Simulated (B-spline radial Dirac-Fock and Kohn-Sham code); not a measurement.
## Kohn-Sham estimates against Dirac-Fock for the levels of Lr³¹⁺

System: Lr³¹⁺, configuration [Xe] 4f14 5d4.

The density-functional columns are spherical, spin-unpolarised Dirac-Kohn-Sham results without Breit or QED terms: −ε is minus the orbital energy of the initial state and ΔSCF the difference of two total energies. The reference in the last column comes from ΔSCF Dirac-Fock with Breit, self-energy and vacuum polarisation, finite nucleus, configuration average. All numbers are from a B-spline atomic structure program, in eV; a selection of levels is shown. The Kohn-Sham columns are given as differences from the reference. For the 1s level of heavy atoms much of the gap between ΔSCF and the reference is the Breit and QED part, -1105.1 eV here; for other levels the error of the functional can be larger.

```tsv
level	LDA −ε − DF	LDA ΔSCF − DF	Dirac-Fock
K (1s)	+161.7	+1118.4	153909.0
L1 (2s)	-197.1	+3.6	31044.3
L2 (2p1/2)	-96.4	+167.2	30055.2
L3 (2p3/2)	-174.5	+16.6	23310.1
M1 (3s)	-145.4	-74.4	8877.1
M2 (3p1/2)	-113.9	-37.2	8425.0
M3 (3p3/2)	-119.9	-55.2	6810.1
M4 (3d3/2)	-93.0	-17.0	6120.9
M5 (3d5/2)	-97.6	-25.4	5821.3
N1 (4s)	-91.6	-54.2	3098.2
N2 (4p1/2)	-78.2	-40.5	2886.1
N3 (4p3/2)	-76.8	-42.8	2432.1
N4 (4d3/2)	-59.5	-24.8	2101.4
N5 (4d5/2)	-59.3	-25.6	2021.6
N6 (4f5/2)	-37.3	-1.4	1588.4
N7 (4f7/2)	-38.0	-2.6	1566.2
O1 (5s)	-31.8	-9.8	1363.3
O2 (5p1/2)	-21.2	+0.4	1265.1
O3 (5p3/2)	-22.3	-2.8	1125.6
O4,5 (5d)	-16.1	+2.6	970.1
```

Values without a named source are computed, but for edge energies of neutral atoms, which are taken from tables.
